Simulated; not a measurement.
The polonium ion Po63+, configuration [Ar] 3d3 (the NIST ground configuration).

Calculated with a radial shooting solver on a logarithmic mesh with Libxc functionals: Dirac Kohn-Sham, exchange-only PBE, spin-unpolarised, spherical densities, finite nucleus; open shells fill j = l - 1/2 first; Fermi nuclear charge, rms radius 5.5628 fm.

Energy parts (eV):
| part | energy |
|---|---|
| total | -492090.31 |
| kinetic | 594153.23 |
| electron-nucleus | -1138862.60 |
| Hartree | 58926.76 |
| exchange | -6307.70 |

Orbitals (lengths in bohr, moments of r in powers of bohr; <r^-3> diverges for s and p1/2):
orbital	occ.	eigenvalue (eV)	<r^-3>	small-component weight
1s1/2	2	-97747.39	-	1.03e-01
2s1/2	2	-21371.20	-	2.42e-02
2p1/2	2	-20767.73	-	2.42e-02
2p3/2	4	-18281.88	25840	2.13e-02
3s1/2	2	-8162.239	-	9.06e-03
3p1/2	2	-7920.223	-	8.99e-03
3p3/2	4	-7288.371	7047	8.19e-03
3d3/2	3	-6941.812	1265	7.98e-03
3d5/2	0	-6801.123	1023	7.77e-03
4s1/2	0	-4229.190	-	4.50e-03
4p1/2	0	-4123.546	-	4.45e-03
4p3/2	0	-3885.204	2742	4.17e-03

The highest occupied level is 3d3/2 at -6941.8 eV. For comparison, the ionisation energy in NIST's Atomic Spectra Database is 7015 eV (theoretical). In exact Kohn-Sham theory the highest level is minus the ionisation energy; the functional's error, spin-orbit coupling or QED terms that a run lacks, the filling of open shells and the uncertainty of a tabulated value can all part the two.

Beside tabulated values, note that spin-unpolarised runs miss the spin-polarisation part of the exchange energy of open shells.

The calculation behind this took 0.06 s of wall time on one thread (processor not recorded).
